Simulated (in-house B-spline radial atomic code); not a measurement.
## Ionising Np3+ with different functionals

Computed with an all-electron radial atomic-structure program (B-spline basis): four-component Dirac-Coulomb Hamiltonian, Fermi nucleus of rms radius 5.74355 fm, spin-restricted, spherical fractional occupations for the functionals. The ionisation energy is the difference of two self-consistent energies, [Rn] 5f4 → [Rn] 5f3, without Breit or QED terms; ε is the level of the shell that loses the electron (mean over j). The electron is taken from both j subshells in proportion to 2j + 1, so the result is a j average, not the step between ground levels.

Hybrids are left out here: with spherical fractional occupations of an open shell their exact exchange keeps a self-interaction that integer-occupation calculations don't have.

```
           method  rung  ΔSCF (eV)  -ε(5f) (eV)
         LDA VWN5   LDA      34.18        27.12
 relativistic LDA   LDA      34.34        27.26
         LDA PW92   LDA      34.17        27.11
LDA exchange-only   LDA      32.50        25.50
              PBE   GGA      33.92        26.86
           PBEsol   GGA      33.96        26.90
             BLYP   GGA      33.70        26.66
             RPBE   GGA      33.87        26.81
             PW91   GGA      33.99        26.93
             BP86   GGA      34.01        26.95
             AM05   GGA      33.97        26.90
             OLYP   GGA      34.18        27.07
```

Question: How do they compare with the NIST value?

Answer: NIST lists 33.8 eV ± 0.4 (semi-empirical, ground level to ground level). Errors run from -1.30 to +0.54 eV; RPBE is closest (+0.07 eV), though others lie within the uncertainty of it, and part of that can be cancellation, since the calculations leave out Breit-QED terms, spin polarisation, the choice among j levels, multiplet and fine-structure energies.

Time and hardware: 12 timed runs behind this took 2.9 to 3.2 s of wall time each (median 3 s), on one thread (processor not recorded).
